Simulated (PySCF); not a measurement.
# Highest orbital energy against ionisation energy along the 6p block

Calculated with PySCF 2.14, no spin-orbit coupling. Each cell gives −ε(HOMO) / ΔSCF in eV; NIST values include spin-orbit coupling, (s) semi-empirical, (t) theoretical.

```
                                   species              UHF              LDA              PBE             PBE0           r2SCAN  NIST (lowest levels)
Tl²⁺ (aug-cc-pwCVTZ-PP with ECP60MDF, ECP)  28.413 / 28.158  26.139 / 30.751  25.741 / 30.304  26.631 / 29.955  26.013 / 30.119                29.852
Pb²⁺ (aug-cc-pwCVTZ-PP with ECP60MDF, ECP)  30.101 / 29.764  27.826 / 32.598  27.381 / 32.095  28.325 / 31.748  27.577 / 31.840                31.937
Bi²⁺ (aug-cc-pwCVTZ-PP with ECP60MDF, ECP)  23.348 / 23.059  19.735 / 23.890  19.609 / 23.644  20.719 / 23.672  19.957 / 23.743                25.571
Po²⁺ (aug-cc-pwCVTZ-PP with ECP60MDF, ECP)  25.967 / 25.602  21.948 / 26.359  21.832 / 26.115  23.056 / 26.181  22.246 / 26.276        27.3 ± 0.7 (s)
At²⁺ (aug-cc-pwCVTZ-PP with ECP60MDF, ECP)  28.653 / 28.219  24.172 / 28.833  24.079 / 28.611  25.429 / 28.728  24.585 / 28.874      26.58 ± 0.05 (s)
Rn²⁺ (aug-cc-pwCVTZ-PP with ECP60MDF, ECP)  28.180 / 27.538  24.420 / 29.051  24.203 / 28.686  25.465 / 28.691  24.478 / 28.617          29.4 ± 1 (s)
```

Q: How far is −ε(HOMO) from ΔSCF on average for each method, and why?

A: UHF 0.39 eV; LDA -4.54 eV; PBE -4.44 eV; PBE0 -3.22 eV; r2SCAN -4.10 eV. Hartree-Fock orbital energies lack relaxation and so exceed the ΔSCF value; semilocal functionals have convex E(N) from self-interaction, so their HOMO lies far too high; exact exchange moves hybrids part of the way back.
